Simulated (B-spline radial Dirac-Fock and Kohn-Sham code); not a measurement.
## Relativistic shifts of the levels of Ac³³⁺

System: the Ac³³⁺ ion, [Kr] 4d10 4f10.

Both columns are ΔSCF binding energies of the configuration average from a radial atomic solver: non-relativistic Hartree-Fock with a point nucleus, and Dirac-Fock with a finite nucleus and the Coulomb interaction alone, averaged over the two j levels with weights 2j+1.

```
shell  Hartree-Fock (eV)  Dirac-Fock (eV)  shift (eV)  shift (%)
   1s            95430.2         108544.7   +13114.49     +13.74
   2s            17457.1          21064.5    +3607.37     +20.66
   2p            16881.6          18129.5    +1247.90      +7.39
   3s             5187.8           6126.2     +938.41     +18.09
   3p             4910.4           5278.9     +368.54      +7.51
   3d             4399.6           4387.6      -12.02      -0.27
   4s             2032.2           2308.1     +275.95     +13.58
   4p             1903.6           2014.8     +111.29      +5.85
   4d             1666.8           1671.7       +4.88      +0.29
   4f             1354.1           1334.8      -19.24      -1.42
```

Relativity binds 1s, 2s, 2p, 3s, 3p, 4s, 4p, 4d more strongly, among those listed most of all 2s in relative terms, and 3d, 4f more weakly, because the contracted s and p shells screen the nucleus better.

Values without a named source are computed, but for edge energies of neutral atoms, which are taken from tables.
